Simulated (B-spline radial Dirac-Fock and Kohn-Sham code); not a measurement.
Form factor and incoherent scattering function of Md

System: atomic mendelevium, [Rn] 5f13 6d2 (not the ground configuration).

The run's input, task.json:

```json
{"items": [{
  "Z": 101,
  "q": 0,
  "cfg": [[1, 0, 2], [2, 0, 2], [2, 1, 6], [3, 0, 2], [3, 1, 6], [3, 2, 10], [4, 0, 2], [4, 1, 6], [4, 2, 10], [4, 3, 14], [5, 0, 2], [5, 1, 6], [5, 2, 10], [5, 3, 13], [6, 0, 2], [6, 1, 6], [6, 2, 2]],
  "A": 258,
  "rrms": 5.8921,
  "do": ["scatter"],
  "s": [0.0, 0.05, 0.1, 0.15, 0.2, 0.25, 0.3, 0.35, 0.4, 0.45, 0.5, 0.6, 0.7, 0.8, 0.9, 1.0, 1.1, 1.2, 1.4, 1.6, 1.8, 2.0, 2.5, 3.0, 3.5, 4.0, 5.0, 6.0],
  "pz": [0, 0.1, 0.14, 0.2, 0.28, 0.4, 0.57, 0.81, 1.1, 1.6, 2.3, 3.3, 4.6, 6.6, 9.3, 13.0, 19.0, 26.0, 38.0, 53.0, 75.0],
  "hv_scatter": [1000, 2000, 5000, 10000, 30000, 50000, 100000, 200000]
}]}
```

Run with: `python xray_run.py task.json out`

Method: Dirac-Fock densities. Computed with a radial atomic solver. f₀ is the Fourier transform of the spherical electron density, S the Waller-Hartree incoherent function, and s = sin θ/λ.

```csv
s (Å⁻¹),f₀,S
0,101.000,0.000
0.05,99.313,2.194
0.1,95.820,5.495
0.15,91.554,8.926
0.2,86.774,12.243
0.25,81.819,15.259
0.3,76.982,18.035
0.35,72.443,20.665
0.4,68.281,23.181
0.45,64.510,25.578
0.5,61.103,27.858
0.6,55.231,32.111
0.7,50.360,36.028
0.8,46.252,39.634
0.9,42.739,42.956
1,39.691,46.044
1.1,37.004,48.927
1.2,34.591,51.602
1.4,30.350,56.253
1.6,26.667,59.999
1.8,23.464,63.084
2,20.756,65.768
2.5,16.105,71.580
3,13.592,76.496
3.5,11.912,80.467
4,10.403,83.524
5,7.729,87.772
6,5.992,90.671
```

f₀ starts at the number of electrons, 101, and has fallen to half at s ≈ 0.70 Å⁻¹. The sum of ⟨r²⟩ over the electrons is 106.8 bohr². It fixes the forward electron scattering factor, f_e(0) = (a₀/3)Σ⟨r²⟩ = 18.841 Å.
